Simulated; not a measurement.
Reactions of `NB(F)[SiH3]`.

Computed with an electronic-structure code on PBE0-D4/def2-TZVP structures; ΔE is electronic, products minus reactants. CCSD(T)/CBS is the MP2 limit (def2-TZVPP, def2-QZVPP) plus CCSD(T) − MP2 in def2-TZVPP, frozen cores. This one scheme is used for every species. For Ge outer-core shells are correlated without core-valence functions, which leaves a few kJ/mol of doubt a bond. Scalar relativity is left out up to krypton. One conformer a species, not always the lowest.

Order these by ΔE at CCSD(T)/CBS, lowest first. (An estimate is asked.)
A. `NB(F)[SiH3]` + `[CH3][Ge]([CH3])([CH3])[Cl]` → `CB(N)[SiH3]` + `[CH3][Ge]([CH3])([F])[Cl]`
B. `NB(F)[SiH3]` + `C=N[SiH2]C` → `NBF` + `C=N[SiH](C)[SiH3]`
C. `NB(F)[SiH3]` + `[OH][Ge]([OH])([SH])[Cl]` → `[OH][Ge]([OH])([SiH3])[Cl]` + `NB(F)S`
D. `NB(F)[SiH3]` + `C=NC(C)=S` → `C=NB(F)[SiH3]` + `CC(N)=S`
E. `NB(F)[SiH3]` + CH₃NH₂ → `CNB(F)[SiH3]` + NH₃
F. `NB(F)[SiH3]` + `CC(N)S` → `CC(S)N[SiH3]` + `NBF`

F (-77.1 kJ/mol), C (-50.2 kJ/mol), B (-18.0 kJ/mol), E (-9.6 kJ/mol), D (+19.2 kJ/mol), A (+47.1 kJ/mol).

Largest T1 diagnostic: 0.017, for `C=NC(C)=S`.

Wall times of runs on species here: PBE0-D4/def2-TZVP vibrational analysis (12 runs), 7.5 s to 4 min each. They ran on 2 to 4 threads of various AMD EPYC and Arm Neoverse processors (where recorded), plus one NVIDIA H100 GPU for one of the runs. Some shared hosts and GPUs; development build.
